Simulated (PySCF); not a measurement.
How exact exchange moves a shielding

Molecule: SMILES [O]([SiH2]NC)[GeH3], CH9GeNOSi.

Bonds (- single, = double, # triple, : aromatic): C1-N2 1.442 Å, N2-Si3 1.716 Å, Si3-O4 1.663 Å, O4-Ge5 1.774 Å. C1 carries H6, H7, H8; N2 carries H9; Si3 carries H10, H11; Ge5 carries H12, H13, H14.

GIAO shieldings (ppm, equivalent atoms averaged) in PySCF on the PBE0-D3(BJ)/def2-SVP geometry, basis pcSseg-1, gas phase, non-relativistic:

| functional | exact exchange (%) | σ(C1) | σ(N2) | σ(Si3) | σ(O4) |
| --- | --- | --- | --- | --- | --- |
| BLYP | 0 | 141.6 | 204.2 | 363.7 | 276.7 |
| BP86 | 0 | 146.2 | 209.0 | 367.9 | 281.3 |
| PBE | 0 | 146.8 | 208.5 | 368.0 | 281.6 |
| PBE0 | 25 | 152.5 | 219.8 | 383.1 | 297.1 |
| mPW1PW91 | 25 | 151.5 | 219.3 | 382.7 | 296.8 |
| BHandHLYP | 50 | 153.1 | 224.9 | 394.2 | 306.1 |
| HF | 100 | 162.2 | 240.0 | 430.2 | 326.3 |

Q: Fit each shielding as a line in the percentage of exact exchange.

A: σ(C1) = 145.7 + 0.17 x (rms 2.0 ppm); σ(N2) = 208.6 + 0.33 x (rms 2.3 ppm); σ(Si3) = 366.4 + 0.63 x (rms 2.0 ppm); σ(O4) = 281.8 + 0.47 x (rms 2.8 ppm). The functionals also differ in their semilocal parts, which the line can't hold; Hartree–Fock has no correlation at all.

Q: What does the line predict for B3LYP (20 %), and what does the run give?

A: σ(C1): 149.1 predicted, 146.7 computed; σ(N2): 215.2 predicted, 213.8 computed; σ(Si3): 379.0 predicted, 375.3 computed; σ(O4): 291.2 predicted, 290.1 computed ppm.

Cost: 8 timed runs behind this (inputs of 14 atoms) took 9.6 to 22 s of wall time each (median 18 s), on one thread of Arm Neoverse V2. Among them: HF/pcSseg-1 NMR shielding, 9.6 s; B3LYP/pcSseg-1 NMR shielding, 15 s; PBE0/pcSseg-1 NMR shielding, 18 s; mPW1PW91/pcSseg-1 NMR shielding, 18 s; BP86/pcSseg-1 NMR shielding, 21 s; BLYP/pcSseg-1 NMR shielding, 22 s. This isn't a like-for-like benchmark. The hosts were shared with other jobs, which can slow a run.
